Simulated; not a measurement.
Reactions of CHCl$_{2}$F$_{3}$OSi, SMILES `FC(F)(F)O[SiH](Cl)Cl`.

Isolated molecules relaxed with PBE0-D4/def2-TZVP; ΔE leaves out vibrations. CCSD(T)/CBS is the MP2 limit (def2-TZVPP, def2-QZVPP) plus CCSD(T) − MP2 in def2-TZVPP, frozen cores. This one scheme is used for every species. DFT in def2-TZVPP. Elements past krypton have def2 core potentials. For I outer-core shells are correlated without core-valence functions, which leaves a few kJ/mol of doubt a bond. One conformer a species, not always the lowest.

```tsv
reaction	CCSD(T)/CBS(def2) (kJ/mol)
`FC(F)(F)O[SiH](Cl)Cl` + `OBCl` → `FC(F)(F)OBCl` + `O[SiH](Cl)Cl`	8
`FC(F)(F)O[SiH](Cl)Cl` + HI → `Cl[SiH](Cl)I` + `OC(F)(F)F`	?
`FC(F)(F)O[SiH](Cl)Cl` + `O[SiH2]S` → `O[SiH2]S[SiH](Cl)Cl` + `OC(F)(F)F`	20
`FC(F)(F)O[SiH](Cl)Cl` + H–F → `F[SiH](Cl)Cl` + `OC(F)(F)F`	-49
```

Task: Fill in the missing values. (Estimate.)

Result: Computed: `FC(F)(F)O[SiH](Cl)Cl` + HI → `Cl[SiH](Cl)I` + `OC(F)(F)F`: +9.3 kJ/mol.

Largest T1 diagnostic: 0.012, for `OBCl`.

Wall-clock times of runs on species here: CCSD(T)/def2-QZVPP single point (4 runs), 0.75 s to 4.8 min each. They ran on 2 threads (processor not recorded), plus one NVIDIA H100 GPU for one of the runs. Some shared GPUs; development build.
